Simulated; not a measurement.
Reaction (substitution at a C–Si bond): `C#C[SiH2][GeH3]` + `FB[SeH]` → `C#C[Se]BF` + `[SiH3][GeH3]`

Computed with an electronic-structure code on PBE0-D4/def2-TZVP structures; ΔE is electronic, products minus reactants. CBS: MP2 limit from def2 TZ/QZ plus the TZ coupled-cluster correction, frozen cores. DFT in def2-TZVPP. For Ge, Se outer-core shells are correlated without core-valence functions, which leaves a few kJ/mol of doubt a bond. Scalar relativity is left out up to krypton. Each species was taken in one conformer, which may not be the lowest.

`C#C[SiH2][GeH3]`:

```xyz
10

C     1.885   -0.688    1.857
C     1.291   -0.669    0.807
Si    0.350   -0.594   -0.752
Ge   -1.456    0.934   -0.489
H     2.414   -0.709    2.783
H     1.254   -0.148   -1.842
H    -0.160   -1.952   -1.074
H    -2.381    0.472    0.648
H    -0.921    2.335   -0.153
H    -2.277    1.019   -1.787
```

`FB[SeH]`:

```xyz
5

F    -1.324    1.084    0.673
B    -0.221    0.435    0.348
Se   -0.349   -0.964   -0.981
H     0.812    0.722    0.872
H     1.082   -1.277   -0.913
```

`C#C[Se]BF`:

Cartesian coordinates in Å:
```
C 0.241 0.779 2.020
C -0.389 0.376 1.078
Se -1.425 -0.222 -0.301
B -0.047 -0.611 -1.613
F 1.227 -0.420 -1.366
H 0.808 1.134 2.848
H -0.415 -1.035 -2.666
```

`[SiH3][GeH3]`:

```xyz
8

Si   -1.160   -0.089   -0.294
Ge    1.138    0.088    0.289
H    -1.408    0.576   -1.601
H    -2.003    0.562    0.743
H    -1.551   -1.519   -0.402
H     2.019   -0.590   -0.774
H     1.406   -0.591    1.643
H     1.559    1.563    0.396
```

Task: Is it downhill or uphill in electronic energy at CCSD(T)/CBS, and by how much? (An estimate is asked.)

Result: Computed: Uphill: ΔE = +0.82 eV.

Task: What do these levels give: PBE-D4, ωB97M-V, PBE-QIDH, revPBE, BLYP, MP2/def2-SVP, CCSD/def2-TZVPP, HF/def2-QZVPP, MP2/def2-QZVPP, SCS-MP2/def2-QZVPP, HF/CBS(def2), MP2/CBS(def2)? (Estimate.)

Result: The calculation gave: PBE-D4 0.72, ωB97M-V 0.80, PBE-QIDH 0.79, revPBE 0.73, BLYP 0.75, MP2/def2-SVP 0.78, CCSD/def2-TZVPP 0.80, HF/def2-QZVPP 0.86, MP2/def2-QZVPP 0.79, SCS-MP2/def2-QZVPP 0.79, HF/CBS(def2) 0.86, MP2/CBS(def2) 0.81 eV.

Largest T1 diagnostic among the species: 0.013.

From BLYP to BHLYP (50 % exact exchange), in def2-TZVPP and without D4, ΔE moves by +0.07 eV. Leaving LDA and LC-ωPBE aside and taking each functional with its dispersion term where it has one, the values, not all of them listed here, spread over 0.11 eV, from revPBE-D4 to BHLYP-D4.

Wall times of runs on species here (5 to 10 atoms): revPBE-D4/def2-TZVPP single point (4 runs), 0.65 to 2.6 s each; PBE-D4/def2-TZVPP single point (4 runs), 0.8 to 3.6 s each; LC-wPBE/def2-TZVPP single point (2 runs), 2.4 to 3.7 s each; wB97M-V/def2-TZVPP single point (4 runs), 3.4 to 18 s each; PBE0-D4/def2-TZVP relaxation (4 runs), 3.3 to 41 s each; PBE0-D4/def2-TZVP vibrational analysis (4 runs), 26 s to 2.8 min each. They ran on 2 to 4 threads of Arm Neoverse N1 or Intel Xeon Platinum 8259CL (where recorded). Some hosts were shared, so the times are rough. The program was a development build.
